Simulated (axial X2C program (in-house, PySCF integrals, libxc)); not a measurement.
**BkO²⁺: the levels of the configuration f7 s0**

Computed with an in-house all-electron X2C program for linear molecules (integrals from PySCF): two-component X2C with atomic mean-field Coulomb and Gaunt terms, basis Bk dyall-v3z, O dyall-v3z (cores contracted in-house). Orbitals come from Hartree–Fock averaged over the configuration Bk f7 s0; CI then distributes these electrons over the f, s shells of Bk.

R = 1.686 Å (near the minimum of the configuration average).

Lowest levels of this model:

```csv
Ω,energy (cm⁻¹),g∥,configuration
7/2,0,13.58,100% f7
5/2,19,9.71,100% f7
3/2,37,5.84,100% f7
1/2,45,1.95,100% f7
```

g∥ is the magnitude of 2⟨Lz + ge Sz⟩ for the +Ω component.

From Ω and g∥ of the lowest level, whose 2⟨Lz + ge Sz⟩ is positive, find ⟨Sz⟩ and ⟨Lz⟩ (ge = 2.0023).

Ω = ⟨Lz⟩ + ⟨Sz⟩ = 7/2 and ⟨Lz⟩ + ge⟨Sz⟩ = 6.790, so ⟨Sz⟩ = 3.28 and ⟨Lz⟩ = 0.22.

Occupations of the active spinors in the lowest level by ω, shell by shell in order of energy: -7/2: 0.00; -5/2: 0.94 0.06; -3/2: 0.95 0.05; -1/2: 0.90 0.10 0.00; 1/2: 0.43 0.57 0.00; 3/2: 0.32 0.68; 5/2: 0.28 0.72; 7/2: 1.00. The leading determinant has weight 0.23 among 789.

This point took 3.2 s on 1 thread of Intel(R) Xeon(R) Platinum 8259CL CPU @ 2.50GHz (Skylake/Cascade Lake) (shared host).

There is no dynamic correlation: spin–orbit spacings and, for f shells, spacings inside one term are the most reliable numbers, splittings between terms come out too wide, and energies between configurations are not reliable, so the lowest level need not be the ground state of the molecule. At most 4 roots were kept for each Ω > 0 (twice that for Ω = 0) within 2.2 eV of the lowest, so higher up levels can be missing between those listed; levels with Ω > 0 are doubly degenerate and listed once, Ω = 0 levels singly. Some active spinors are only partly of the character that their shell is named for, so the shell names and counts are nominal. States that fill the shells left empty in the average are placed too high. Along the bond the averaged SCF switches between close solutions, so this one may not be the lowest.
